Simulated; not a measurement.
Two isomers of C6H17NO3Zr: A = `CC[N](C)[Zr]([O]C)([O]C)[O]C`, B = `C[O][Zr]([OH])([NH]C(C)(C)C)[O]C`.

Gas-phase electronic energies from the program, PBE0-D4/def2-TZVP geometries. CCSD(T)/CBS adds triple-zeta CCSD(T) − MP2 to the extrapolated MP2 energy (def2 sets, frozen cores). DFT in def2-TZVPP. B3LYP here is the variant with VWN-RPA as its local correlation; programs differ in this. def2 core potentials past Kr. For Zr outer-core shells are correlated without core-valence functions, which leaves a few kJ/mol of doubt a bond. Each species was taken in one conformer, which may not be the lowest.

A:

```xyz
28

C    -1.763   -1.523    1.155
C    -1.560   -0.218    1.900
N    -0.586    0.637    1.269
C    -0.409    1.872    1.996
Zr    0.447    0.187   -0.452
O     1.578    1.714   -0.782
C     2.495    2.612   -1.308
O     1.496   -1.418   -0.202
C     2.121   -2.622    0.071
O    -0.784   -0.100   -1.916
C    -1.758   -0.383   -2.857
H    -2.119   -1.347    0.136
H    -0.833   -2.098    1.101
H    -2.505   -2.146    1.659
H    -1.253   -0.438    2.937
H    -2.527    0.307    1.980
H     0.331    2.509    1.507
H    -1.348    2.442    2.063
H    -0.066    1.692    3.026
H     2.206    2.923   -2.319
H     2.552    3.509   -0.681
H     3.496    2.169   -1.359
H     3.188   -2.472    0.273
H     2.030   -3.312   -0.777
H     1.677   -3.106    0.951
H    -2.722   -0.596   -2.376
H    -1.902    0.464   -3.537
H    -1.480   -1.257   -3.458
```

B:

```xyz
28

C    -0.4701   -2.8208    3.2565
O    -0.3365   -2.0814    2.0906
Zr   -0.5367   -1.2855    0.3503
O    -0.2888   -2.5959   -1.0637
N     0.9261    0.1460    0.2950
C     1.2496    1.1493   -0.7086
C     0.2787    0.9884   -1.8739
C     2.6798    0.9479   -1.2081
C     1.1046    2.5511   -0.1172
O    -2.2694   -0.4626    0.1289
C    -3.4681    0.1697   -0.1500
H    -0.3338   -3.8903    3.0599
H    -1.4610   -2.6769    3.7024
H     0.2815   -2.5115    3.9915
H     0.0762   -3.1286   -1.7621
H     1.5575    0.2159    1.0860
H     0.4899    1.7131   -2.6629
H     0.3586   -0.0124   -2.3108
H    -0.7531    1.1444   -1.5445
H     3.3907    1.0432   -0.3823
H     2.9463    1.6881   -1.9682
H     2.7930   -0.0500   -1.6376
H     1.7827    2.6808    0.7312
H     1.3389    3.3234   -0.8558
H     0.0840    2.7067    0.2393
H    -4.0516   -0.4023   -0.8814
H    -3.2965    1.1721   -0.5624
H    -4.0726    0.2780    0.7581
```

Problem. Which is lower in electronic energy at CCSD(T)/CBS, and by how much? (Best estimate.)

Solution. Computed: B, by 24.6 kcal/mol.

Problem. Give E(B) − E(A) in kcal/mol with ωB97M-V, CCSD(T)/def2-SVP, BLYP-D4, B3LYP-D4, PBE-D4, CCSD(T)/def2-TZVPP, r2SCAN-D4. (An estimate is asked.)

Solution. Computed: ωB97M-V -23.8, CCSD(T)/def2-SVP -20.9, BLYP-D4 -19.3, B3LYP-D4 -20.2, PBE-D4 -20.5, CCSD(T)/def2-TZVPP -23.2, r2SCAN-D4 -22.3. None reverses the order clearly.

Largest T1 diagnostic: 0.015.

In def2-TZVPP, CCSD(T) changes the Hartree–Fock value by −3.5 kcal/mol (the triples alone add −0.1 kcal/mol) and MP2 changes it by −5.5 kcal/mol. Leaving LDA and LC-ωPBE aside and taking each functional with its dispersion term where it has one, the values spread over 4.5 kcal/mol, from ωB97M-V to BLYP-D4. LDA lies −2.5 kcal/mol from PBE without D4.

Wall times of runs on species here (28 atoms): PBE0-D4/def2-TZVPP single point (2 runs), 2.3 to 2.5 s each; LC-wPBE/def2-TZVPP single point (2 runs), 2.5 to 2.7 s each; r2SCAN-D4/def2-TZVPP single point (2 runs), 3 to 3.2 s each; B97M-V/def2-TZVPP single point (2 runs), 3.4 s each; CCSD(T)/def2-SVP single point (2 runs), 6 to 6.5 s each; CCSD(T)/def2-TZVPP single point (2 runs), 94 to 95 s each. They ran on one NVIDIA H100 GPU, with 10 to 11 threads of AMD EPYC 7R13. The hosts were shared, and the program was a development build.
